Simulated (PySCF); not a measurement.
B$_{2}$F$_{3}$, doublet, geometry from GFN2-xTB.

Input for PySCF:
```python
from pyscf import gto, scf, mp

mol = gto.M(
    atom='''
F     2.28800819   -0.25131237   -0.03783998
B     1.01482057   -0.12552342    0.08614484
B    -0.53657336    0.05826643    0.01378160
F    -1.15328058    1.24668203    0.14170634
F    -1.40042050   -0.95800468   -0.15938105
''',
    basis='def2-svpd',
    spin=1,
    verbose=4,
)

mf = scf.UHF(mol)
mf.kernel()

pt = mp.MP2(mf, frozen=5)
pt.kernel()
print('E(MP2) = %.10f' % pt.e_tot)
```

Question: What does this run give for the nuclear repulsion energy, SCF-reference HOMO energy, SCF-reference Mulliken (on the basis functions themselves) charges in atom order, number of basis functions?

Answer: 
```yaml
nuclear_repulsion_energy: 131.2913 Eh
SCF-reference HOMO energy: -9.17 eV
SCF-reference Mulliken (on the basis functions themselves) charges in atom order: F1 -0.48, B2 0.36, B3 1.11, F4 -0.50, F5 -0.50
number_of_basis_functions: 109
```

These values belong to the state on which the SCF converged, which isn't shown to be the lowest.
